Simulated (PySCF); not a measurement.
Isomers of C5H8N2S, one GFN2-xTB conformer each. Single-point energies are computed at PBE0/pcSseg-1 (PySCF, gas phase, no added dispersion term), electronic only.

| SMILES | GFN2-xTB relative energy (kJ/mol) |
| --- | --- |
| CC(C)c1cnsn1 | 17.3 |
| CCc1nsnc1C | 0.0 |
| CCc1nnc(C)s1 | 34.1 |

Conformers: `[CH3:1][CH:2]([CH3:3])[c:4]1[cH:5][n:6][s:7][n:8]1` with C1–C2–C4–C5 -61°; `[CH3:1][CH2:2][c:3]1[n:4][s:5][n:6][c:7]1[CH3:8]` with C1–C2–C3–N4 90°; `[CH3:1][CH2:2][c:3]1[n:4][n:5][c:6]([CH3:7])[s:8]1` with C1–C2–C3–N4 109°.

Q: What does PBE0/pcSseg-1 give for the same structures?

A: 
| SMILES | PBE0/pcSseg-1 E (Eh) | PBE0/pcSseg-1 (kJ/mol) | GFN2-xTB (kJ/mol) | point group |
| --- | --- | --- | --- | --- |
| CCc1nsnc1C | -702.48371 | 0.0 | 0.0 | C1 |
| CC(C)c1cnsn1 | -702.47593 | 20.4 | 17.3 | Cs |
| CCc1nnc(C)s1 | -702.47331 | 27.3 | 34.1 | C1 |

Both levels put the same isomer lowest; measured from each level's own lowest isomer, the values differ by up to 6.8 kJ/mol (CCc1nnc(C)s1: 34.1 against 27.3). As drawn, the highest has an N–N linkage, which the lowest lacks. Neighbours about 10 kJ/mol apart or less (CC(C)c1cnsn1 and CCc1nnc(C)s1) can change places with a better method, another conformer or zero-point energy.

Q: Which frontier levels, dipoles and rotational constants go with these structures?

A: 
```
      SMILES  HOMO (eV, PBE0/pcSseg-1)  LUMO (eV)  dipole (D)     A, B, C (MHz)
  CCc1nsnc1C                     -7.41      -1.17        2.44  2761, 1496, 1057
CC(C)c1cnsn1                     -7.70      -1.34        2.15  4116, 1095, 1062
CCc1nnc(C)s1                     -7.40      -0.94        3.09  4164, 1190, 1002
```

Time and hardware: 3 timed runs behind this (PBE0/pcSseg-1 NMR shielding; inputs of 16 atoms) took 20 to 39 s of wall time each, on one thread of AMD EPYC 9R14 or Intel Xeon Platinum 8259CL (where recorded). Some hosts were shared, so the times are rough.
